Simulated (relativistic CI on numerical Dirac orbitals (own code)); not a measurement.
## Og⁴⁵⁺: q coefficients and field-shift factors

Calculated at this level of theory: Dirac-Coulomb-Breit CI, orbitals from a KLI potential per configuration, derivatives by finite differences, unscaled Slater integrals, QED left out (own radial code, finite nucleus).

Configurations in the expansion (outside the closed core [Kr] 4d10 4f14): 5s²5p⁶5d⁵, 5s²5p⁶5d⁴5f, 5s²5p⁴5d⁷, 5s²5p⁶5d⁴6s, 5s5p⁶5d⁶, 5s²5p⁶5d³6s², 5p⁶5d⁷, 5p⁶5d⁵6s². Levels of other configurations are missing.

With x = (α/α₀)² − 1 an excitation energy changes as ω = ω₀ + qx; K = 2q/ω₀ is the relative enhancement. Terms are leading LS components, so labels can repeat. The field-shift factor is F = δν/δ⟨r²⟩ for the transition from the lowest level.

Lowest level 5s²5p⁶5d⁵ ²D5/2.

| Level | ω₀ (cm⁻¹) | q (cm⁻¹) | K | F (GHz/fm²) |
| --- | --- | --- | --- | --- |
| 5s²5p⁶5d⁵ ⁶S5/2 | 397959 | 446000 | 2.24 | 282 |
| 5s²5p⁶5d⁵ ⁴G7/2 | 433492 | 443500 | 2.05 | 283 |
| 5s²5p⁶5d⁵ ⁴D3/2 | 436348 | 445100 | 2.04 | 280 |
| 5s²5p⁶5d⁵ ²H11/2 | 443082 | 441300 | 1.99 | 289 |
| 5s²5p⁶5d⁵ ²G9/2 | 457354 | 444300 | 1.94 | 286 |
| 5s²5p⁶5d⁵ ²D5/2 | 467010 | 445800 | 1.91 | 292 |
| 5s²5p⁶5d⁵ ²F7/2 | 479394 | 445000 | 1.86 | 284 |
| 5s²5p⁶5d⁵ ²S1/2 | 480027 | 452300 | 1.88 | 290 |
| 5s²5p⁶5d⁵ ²D3/2 | 532521 | 451700 | 1.7 | 301 |
| 5s²5p⁶5d⁵ ⁶S5/2 | 824978 | 890000 | 2.16 | 556 |
| 5s²5p⁶5d⁵ ⁴D7/2 | 855057 | 890600 | 2.08 | 560 |
| 5s²5p⁶5d⁵ ⁴G11/2 | 861631 | 887900 | 2.06 | 568 |
| 5s²5p⁶5d⁵ ⁴G9/2 | 864936 | 889200 | 2.06 | 563 |
| 5s²5p⁶5d⁵ ⁴D1/2 | 873671 | 891100 | 2.04 | 569 |
| 5s²5p⁶5d⁵ ⁴P3/2 | 878390 | 891800 | 2.03 | 565 |
| 5s²5p⁶5d⁵ ²I13/2 | 881533 | 886100 | 2.01 | 574 |
| 5s²5p⁶5d⁵ ²F5/2 | 883167 | 889800 | 2.01 | 569 |
| 5s²5p⁶5d⁵ ²H9/2 | 902480 | 890500 | 1.97 | 569 |
| 5s²5p⁶5d⁵ ²G7/2 | 909312 | 888600 | 1.95 | 575 |
| 5s²5p⁶5d⁵ ⁴F5/2 | 910402 | 890700 | 1.96 | 572 |
| 5s²5p⁶5d⁵ ²D3/2 | 912128 | 889200 | 1.95 | 564 |
| 5s²5p⁶5d⁵ ⁴P1/2 | 929327 | 891500 | 1.92 | 567 |
| 5s²5p⁶5d⁵ ²G7/2 | 933792 | 889800 | 1.91 | 576 |

At this charge energies of transitions that change n are usually good to better than 1 %, and those within a shell (Δn = 0) to a few per cent.
